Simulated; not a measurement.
Consider the formal exchange of groups at the Se–C bond: `[SeH]C1CO1` + `Cl[CH2][AlH][Cl]` → `Cl[CH2][AlH][SeH]` + `ClC1CO1`.

Program: an electronic-structure code. Geometries: PBE0-D4/def2-TZVP. ΔE: electronic, gas phase. CBS: MP2 limit from def2 TZ/QZ plus the TZ coupled-cluster correction, frozen cores. For Se outer-core shells are correlated without core-valence functions, which leaves a few kJ/mol of doubt a bond. Scalar relativity is left out up to krypton. One conformer a species, not always the lowest. Close contacts that the SMILES don't draw, and that count in the energies: Al···Cl 2.46 Å in `Cl[CH2][AlH][Cl]`.

| species | CCSD(T)/CBS(def2) energy (Eh) |
| --- | --- |
| `[SeH]C1CO1` | -2554.32468 |
| `Cl[CH2][AlH][Cl]` | -1201.49759 |
| `Cl[CH2][AlH][SeH]` | -3142.99541 |
| `ClC1CO1` | -612.80515 |

Q: Work out ΔE.

A: ΔE = (-3142.99541) + (-612.80515) − (-2554.32468) − (-1201.49759) = 0.02171 Eh = +13.6 kcal/mol.

Largest T1 diagnostic among the species: 0.011.

Wall-clock times of runs on species here: PBE0-D4/def2-TZVP vibrational analysis (3 runs), 45 s to 1.9 min each. They ran on 2 to 4 threads of AMD EPYC 9R45 or Arm Neoverse V1 (where recorded). Some shared hosts; development build.
